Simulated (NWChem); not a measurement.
```
        SMILES  formula  geometry optimised at
-  -----------  -------  ---------------------
A  C[O][Be][F]  CH3BeFO    PBE-D3(BJ)/def2-SVP
B       O[Se]O   H2SeO2          PBE0/def2-SVP
C      S[Se]Br   HSeSBr          PBE0/def2-SVP
D    N(=C=O)BF   CHBFNO    PBE-D3(BJ)/def2-SVP
```

Problem. Rank by dipole moment, lowest first, as NWChem gives it at BLYP/def2-SVP. Flexible species stand in one conformer each, which need not be the lowest.

Solution. D (0.65 D), C (1.63 D), A (2.31 D), B (2.85 D)
